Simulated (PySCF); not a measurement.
These are PBE-D3(BJ)/def2-TZVP // B3LYP-D3(BJ)/def2-TZVP run with PySCF values and carry that method's errors. Isolated molecules, 0 K electronic values unless said otherwise. One relaxed conformer stands for a flexible species; it need not be the lowest. Delta-SCF ions had no search for a lower state. Excitations are Tamm–Dancoff values on a coarser integration grid. The basis has no diffuse functions, so Rydberg states are missing or too high.

Reference species (SMILES): `OC[SiH2]O` (neutral, multiplicity 1).

```json
{
 "T1 excitation (TDA)": "4.90 eV",
 "S1 oscillator strength": "0.007",
 "HOMO–LUMO gap": "5.03 eV",
 "vertical ionisation energy (Delta-SCF)": "9.37 eV"
}
```

Changed species: `[SiH](C)(O)O` (O–Si–O–H torsion 118°, O–Si–O–H torsion -51°).

Question: Predict the effect on the T1 excitation (TDA), S1 oscillator strength, HOMO–LUMO gap and vertical ionisation energy (Delta-SCF).

Answer: the T1 excitation (TDA) goes up by 1.71 eV, to 6.61 eV; the S1 oscillator strength hardly moves; the HOMO–LUMO gap rises by 1.72 eV, to 6.75 eV; the vertical ionisation energy (Delta-SCF) rises by 0.68 eV, to 10.05 eV.
